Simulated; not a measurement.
Pu+, configuration [Rn] 5f6 7s1. Method: scalar-relativistic Kohn-Sham, PBE, spin-polarised, spherical densities, point nucleus; open shells are filled with parallel spins first (spin-orbit coupling, left out, can overturn this in heavy ions); computed with a radial shooting solver on a logarithmic mesh with Libxc functionals.

Normalised radial functions P(r) = r R(r), r in bohr:

r         7s down  5f down
0.001382   0.0293   0.0000
0.002233   0.0373   0.0000
0.00358    0.0439   0.0000
0.005786   0.0447   0.0000
0.009351   0.0318   0.0001
0.01499   -0.0014   0.0006
0.02423   -0.0487   0.0030
0.03915   -0.0651   0.0140
0.06277    0.0066   0.0552
0.1014     0.0949   0.1728
0.1626    -0.0155   0.3647
0.2628    -0.1231   0.4135
0.4247     0.1349  -0.0212
0.6809     0.0585  -0.6760
1.1       -0.2945  -0.8666
1.778      0.0610  -0.5908
2.851      0.5675  -0.2790
4.608      0.4564  -0.0911
7.387      0.1122  -0.0162
11.94      0.0067  -0.0011

7s down (empty): eigenvalue -7.899 eV, 6 radial nodes at r = 0.0148, 0.0610, 0.157, 0.343, 0.727, 1.70 bohr, <r> = 3.75 bohr, 90 % of the charge inside 5.40 bohr. 5f down (empty): eigenvalue -5.939 eV, 1 radial node at r = 0.418 bohr, <r> = 1.46 bohr, 90 % of the charge inside 2.47 bohr.

Run time: the run behind this needed 0.49 s on one thread (processor not recorded).
